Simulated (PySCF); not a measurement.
How exact exchange moves a shielding

Molecule: `CB[AsH2]`, CH$_{6}$AsB.

Geometry (Å), atoms numbered from 1 in this order:
```xyz
9

C    -1.1363   -0.4026   -0.2113
B    -0.0116    0.6056    0.1732
As    1.8980    0.4073   -0.4041
H    -0.8611   -1.1787   -0.9395
H    -2.0642    0.0995   -0.5301
H    -1.3962   -0.9171    0.7359
H    -0.2860    1.6189    0.7781
H     2.0390   -1.0964   -0.2433
H     2.5733    0.7891    0.8993
```

GIAO shieldings (ppm, equivalent atoms averaged) in PySCF on the PBE0-D3(BJ)/def2-SVP geometry, basis pcSseg-2, gas phase, non-relativistic:

| functional | exact exchange (%) | σ(C1) | σ(B2) | σ(As3) |
| --- | --- | --- | --- | --- |
| BLYP | 0 | 154.6 | -18.9 | 1625.9 |
| BP86 | 0 | 158.0 | -14.3 | 1655.2 |
| PBE | 0 | 157.9 | -16.4 | 1664.7 |
| B3LYP | 20 | 159.7 | -13.4 | 1673.0 |
| mPW1PW91 | 25 | 163.7 | -8.7 | 1714.1 |
| BHandHLYP | 50 | 166.1 | -4.4 | 1738.0 |
| HF | 100 | 175.5 | 14.1 | 1840.4 |

(1) Fit each shielding as a line in the percentage of exact exchange.

(2) What does the line predict for PBE0 (25 %), and what does the run give?

Answers

(1) σ(C1) = 157.0 + 0.19 x (rms 1.4 ppm); σ(B2) = -17.2 + 0.30 x (rms 1.9 ppm); σ(As3) = 1648.5 + 1.91 x (rms 13.9 ppm). The functionals also differ in their semilocal parts, which the line can't hold; Hartree–Fock has no correlation at all.

(2) σ(C1): 161.8 predicted, 164.0 computed; σ(B2): -9.7 predicted, -9.2 computed; σ(As3): 1696.2 predicted, 1722.6 computed ppm.

Wall times with 9 atoms in the input: HF/pcSseg-2 NMR shielding, 10 s; B3LYP/pcSseg-2 NMR shielding, 14 s; PBE0/pcSseg-2 NMR shielding, 16 s; mPW1PW91/pcSseg-2 NMR shielding, 17 s; BP86/pcSseg-2 NMR shielding, 22 s; BLYP/pcSseg-2 NMR shielding, 22 s; BHandHLYP/pcSseg-2 NMR shielding, 23 s. They ran on one thread (processor not recorded). Each time covers all that its run computed.
